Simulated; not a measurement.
One change: `CS[SiH]1CC1` becomes `Cl[SiH2][SiH]1CC1`.

PBE0-D4/def2-TZVP geometries, multiplicity 1. Each molecule was computed in one conformer, which needn't be the lowest.

| property | `CS[SiH]1CC1` |
| --- | --- |
| HOMO energy (PBE/def2-TZVPP) / eV | -5.52 |
| size of the dipole moment (ωB97M-V/def2-TZVPP) / D | 1.37 |
| size of the dipole moment (PBE/def2-TZVPP) / D | 1.31 |
| LUMO energy (B3LYP/def2-TZVPP) / eV | -0.27 |
| HOMO–LUMO gap (B3LYP/def2-TZVPP) / eV | 6.17 |
| HOMO energy (PBE0/def2-TZVPP) / eV | -6.66 |

(1) Give the same properties after the change, and the shifts. (Best estimate.)

Results:

(1) The program gave:
| property | `Cl[SiH2][SiH]1CC1` | shift |
| --- | --- | --- |
| HOMO energy (PBE/def2-TZVPP) / eV | -5.90 | -0.38 |
| size of the dipole moment (ωB97M-V/def2-TZVPP) / D | 1.27 | -0.10 |
| size of the dipole moment (PBE/def2-TZVPP) / D | 1.15 | -0.16 |
| LUMO energy (B3LYP/def2-TZVPP) / eV | -0.83 | -0.56 |
| HOMO–LUMO gap (B3LYP/def2-TZVPP) / eV | 5.94 | -0.23 |
| HOMO energy (PBE0/def2-TZVPP) / eV | -6.98 | -0.32 |

With PBE0 the HOMO falls by 0.32 eV and the LUMO falls by 0.62 eV, so the gap narrows by about 0.30 eV. PBE moves the HOMO by -0.38 eV and ωB97M-V by -0.31 eV. Dipoles are sizes alone; their direction can turn.

B3LYP here is the variant with VWN-RPA as its local correlation; programs differ in this.

Positive LUMOs are unbound, so they and the gaps depend on the basis.

Wall times of runs on species here (12 to 13 atoms): PBE0-D4/def2-TZVPP single point (2 runs), 2.2 to 3 s each; wB97M-V/def2-TZVPP single point (2 runs), 7.5 to 12 s each; B97M-V/def2-TZVPP single point, 11 s; PBE0-D4/def2-TZVP relaxation (2 runs), 19 to 33 s each; PBE0-D4/def2-TZVP vibrational analysis, 3.4 min. They ran on 4 threads of Arm Neoverse V2 or Intel Xeon 6975P-C. The hosts were shared with other jobs. The program was a development build.
